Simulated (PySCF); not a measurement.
C₈H₁₁Cl.
Bonds: Cl1–C2, C2–C3 (double), C3–C4 (double), C4–C5, C5–C6, C6–C7, C7–C8, C8–C9, C2–C9. Hydrogens: H10 on C4; H11, H12 on C5; H13, H14 on C6; H15, H16 on C7; H17, H18 on C8; H19, H20 on C9.

A GFN2-xTB structure was refined with PBE0-D3(BJ)/def2-SVP geometry optimisation, gas phase (PySCF). Its GFN2-xTB values:

```tsv
coordinate	GFN2-xTB
Cl1–C2	1.747 Å
C2=C3	1.299 Å
C2–C9	1.501 Å
C3=C4	1.298 Å
C4–C5	1.508 Å
C4–H10	1.080 Å
C5–C6	1.532 Å
C5–H11	1.094 Å
C6–C7	1.544 Å
C6–H13	1.092 Å
C7–C8	1.536 Å
C7–H15	1.092 Å
C8–C9	1.539 Å
C8–H17	1.093 Å
C9–H19	1.090 Å
Cl1–C2–C3	122.1°
Cl1–C2–C9	116.7°
C2–C3–C4	159.4°
C2–C9–C8	109.3°
C4–C5–C6	111.9°
C5–C6–C7	113.5°
C6–C7–C8	115.5°
C7–C8–C9	114.3°
Cl1–C2–C3–C4	-125°
Cl1–C2–C9–C8	103°
C3–C4–C5–C6	-16°
C5–C6–C7–C8	120°
```

Problem. How do these coordinates change at the PBE0-D3(BJ)/def2-SVP level?

Solution. 
```csv
coordinate,PBE0-D3(BJ)/def2-SVP (Å or °),change
C4–H10,1.097,+0.017
C3=C4,1.311,+0.013
C2=C3,1.310,+0.011
C5–H11,1.105,+0.011
C9–H19,1.101,+0.011
C8–H17,1.103,+0.010
C7–H15,1.102,+0.010
C6–H13,1.101,+0.009
C8–C9,1.534,-0.005
C5–C6,1.528,-0.004
C6–C7,1.547,+0.003
C2–C9,1.502,+0.001
C4–C5,1.509,+0.001
Cl1–C2,1.747,0.000
C7–C8,1.536,0.000
C6–C7–C8,117.8,+2.3
C4–C5–C6,114.2,+2.3
C5–C6–C7,115.7,+2.2
C7–C8–C9,115.8,+1.5
C2–C3–C4,158.1,-1.3
Cl1–C2–C3,121.4,-0.7
C2–C9–C8,109.9,+0.6
Cl1–C2–C9,116.3,-0.4
Cl1–C2–C9–C8,91,-12
Cl1–C2–C3–C4,-118,+7
C5–C6–C7–C8,113,-7
C3–C4–C5–C6,-10,+6
```

The energy falls by 2.1 kcal/mol over 7 energy and gradient evaluations, the largest force component goes from 0.0161 to 3.9e-04 Eh/bohr, and the atoms move by 0.118 Å rms after alignment. The bond that changes most is C4–H10 (outer carbon of cumulated double bonds to hydrogen on carbon), which lengthens by 0.017 Å. Bonds longer at the end by more than 0.005 Å: 13 of 20; shorter: 0. Among the dihedrals that turn most is Cl1–C2–C9–H19, from -18° to -31°. Rotational constants go from 2014, 1102, 857.5 to 1940, 1124, 877.2 MHz.

The run used 185 basis functions and 50 SCF cycles in all.

No frequency check. The numbers are those of one conformer.

Time and hardware: the PBE0-D3(BJ)/def2-SVP geometry optimisation behind this (20 atoms in its input) took 1.9 min of wall time on one thread of Arm Neoverse V2, with a peak memory of 0.92 GiB. The host was shared with other jobs.
